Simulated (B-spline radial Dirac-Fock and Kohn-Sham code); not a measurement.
## Elastic scattering of 1 keV electrons by neutral polonium

Level of theory: relativistic (Dirac) partial waves in the static field of the Dirac-Fock atom with Furness-McCarthy exchange, without polarisation or absorption potentials; a radial B-spline solver.

```csv
θ (°),dσ/dΩ (a₀²/sr),Sherman function
0,187,0.000
1,181,0.000
2,164,0.000
3,141,0.000
5,89.7,0.000
7,51.2,-0.001
10,21.4,-0.002
15,6.50,-0.004
20,2.72,0.001
25,1.46,0.015
30,0.967,0.030
40,0.513,0.021
50,0.224,-0.073
60,0.116,-0.148
70,0.173,0.043
80,0.196,0.148
90,0.0861,0.288
100,0.00225,-0.283
110,0.106,-0.225
120,0.286,-0.098
130,0.287,-0.060
140,0.0983,-0.077
150,0.0420,-0.208
160,0.383,-0.037
170,0.940,-0.013
180,1.21,0.000
```

Q: What integrated cross sections go with this distribution?

A: The total elastic cross section is 11.5 a₀², the first transport cross section 2.58 a₀² and the second, weighted with (3/2) sin²θ, 2.51 a₀². The mean deflection is ⟨1 − cos θ⟩ = 0.224, and 9.5 % of the collisions scatter beyond 90°.

On this grid of angles the cross section has minima near 60°, 100°, 150°, from interference among the few low partial waves with large phase shifts.

Values without a named source are computed, but for edge energies of neutral atoms, which are taken from tables.
